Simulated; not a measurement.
Results of a calculation; reference values are marked as such.
Es56+, 43 electrons, occupied as [Kr] 4d7. Level of theory: scalar-relativistic Kohn-Sham, SCAN, spin-polarised, spherical densities, finite nucleus; open shells are filled with parallel spins first (spin-orbit coupling, left out, can overturn this in heavy ions); meta-GGA in the generalised Kohn-Sham scheme; Fermi nuclear charge, rms radius 5.85 fm (estimated from 0.836 A^(1/3) + 0.57 fm) (a radial shooting solver on a logarithmic mesh with Libxc functionals).

Normalised radial functions P(r) = r R(r), r in bohr:

r,4p down,4d down
0.001395,0.0280,0.0002
0.001787,0.0413,0.0005
0.002309,0.0613,0.0009
0.002958,0.0895,0.0017
0.003821,0.1315,0.0033
0.004897,0.1890,0.0063
0.006326,0.2713,0.0122
0.008106,0.3777,0.0230
0.01047,0.5174,0.0435
0.01342,0.6765,0.0794
0.0172,0.8403,0.1417
0.02221,0.9718,0.2491
0.02846,0.9942,0.4126
0.03677,0.8172,0.6547
0.04712,0.3813,0.9484
0.06086,-0.3194,1.2474
0.07799,-1.0351,1.3918
0.1007,-1.3993,1.1836
0.1291,-0.9850,0.4856
0.1668,0.2556,-0.6571
0.2137,1.6166,-1.7230
0.2761,2.2440,-2.1639
0.3538,1.7854,-1.7422
0.4533,0.8783,-0.9191
0.5856,0.2402,-0.2840
0.7504,0.0353,-0.0494
0.9694,0.0021,-0.0037
1.242,0.0000,-0.0001

4p down: eigenvalue -3960.1 eV, 2 radial nodes at r = 0.0546, 0.159 bohr, <r> = 0.283 bohr, 90 % of the charge inside 0.403 bohr. 4d down: eigenvalue -3530.1 eV, 1 radial node at r = 0.145 bohr, <r> = 0.282 bohr, 90 % of the charge inside 0.410 bohr.

Empty levels of this run are not shown, since the potential may be unsettled where no density lies.

Run time: the calculation behind this took 0.26 s of wall time on one thread (processor not recorded).
